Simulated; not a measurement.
Task: Bk LXXVI, 22 electrons, occupied as [Ar] 3d4. Calculated with a radial shooting solver on a logarithmic mesh with Libxc functionals: scalar-relativistic Kohn-Sham, LB94 model potential, spin-polarised, spherical densities, finite nucleus; open shells are filled with parallel spins first (spin-orbit coupling, left out, can overturn this in heavy ions); Fermi nuclear charge, rms radius 5.82 fm (estimated from 0.836 A^(1/3) + 0.57 fm). Some entries of the table are withheld. Estimate them.

orbital  occ.  eigenvalue (hartree)  <r> (bohr)  r(max) (bohr)
1s down     1             -5094.150     0.01258       0.007352
1s up       1             -5094.119     0.01258       0.007352
2s up       1             -1151.620     0.05252        0.04430
2s down     1             -1151.615     0.05249        0.04429
2p up       3             -979.9168     0.04958        0.03841
2p down     3             -979.9111     0.04955        0.03841
3s up       1             -439.7032      0.1312         0.1232
3s down     1             -438.4215      0.1313         0.1232
3p up       3                   (1)      0.1346         0.1261
3p down     3                   (2)      0.1347         0.1261
3d up       4             -357.5181      0.1210         0.1018
3d down     0             -356.3099      0.1210         0.1016
4s up       0             -228.1589         (3)         0.2517
4s down     0             -227.6713         (4)         0.2520
4p up       0             -209.1185      0.2607            (5)
4p down     0             -208.6636      0.2611            (6)

Result: 
(1) 3p up eigenvalue (hartree): -391.3004
(2) 3p down eigenvalue (hartree): -390.0689
(3) 4s up <r> (bohr): 0.2508
(4) 4s down <r> (bohr): 0.2512
(5) 4p up r(max) (bohr): 0.2631
(6) 4p down r(max) (bohr): 0.2635

Time and hardware: the calculation behind this took 0.19 s of wall time on one thread (processor not recorded).
